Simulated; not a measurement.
All-electron atom: the bromine ion Br25+ in [Ne].

All-electron calculation, scalar-relativistic Kohn-Sham, PBE, spin-polarised, spherical densities, finite nucleus; Fermi nuclear charge, rms radius 4.1629 fm. Program: a radial shooting solver on a logarithmic mesh with Libxc functionals.

Energy parts (hartree):
part                       energy
total                 -2189.26632
kinetic                2244.35248
electron-nucleus      -4713.32939
Hartree                 336.62958
exchange-correlation    -56.91899

Orbitals (lengths in bohr, moments of r in powers of bohr; <r^-3> diverges for s and p1/2):
[
 {"orbital": "1s", "occ.": "2", "eigenvalue (hartree)": "-533.7929", "<r^-3>": "-"},
 {"orbital": "2s", "occ.": "2", "eigenvalue (hartree)": "-105.4983", "<r^-3>": "-"},
 {"orbital": "2p", "occ.": "6", "eigenvalue (hartree)": "-98.45631", "<r^-3>": "1411"},
 {"orbital": "3s", "occ.": "0", "eigenvalue (hartree)": "-42.00311", "<r^-3>": "-"},
 {"orbital": "3p", "occ.": "0", "eigenvalue (hartree)": "-39.82345", "<r^-3>": "349.7"},
 {"orbital": "3d", "occ.": "0", "eigenvalue (hartree)": "-37.08775", "<r^-3>": "52.03"}
]

The highest occupied level is 2p at -2679.1 eV. Summed over all electrons, <r^2> = 0.2767 bohr^2, which gives a Langevin (diamagnetic) susceptibility term of -0.219 x 10^-6 cm^3/mol. The density falls to 0.001 e/bohr^3 at r = 0.66 bohr. The electron density at the nucleus is 4.446e+04 e/bohr^3 (large components only).

Cost: the run behind this took 1.5 s of wall time on one thread (processor not recorded).
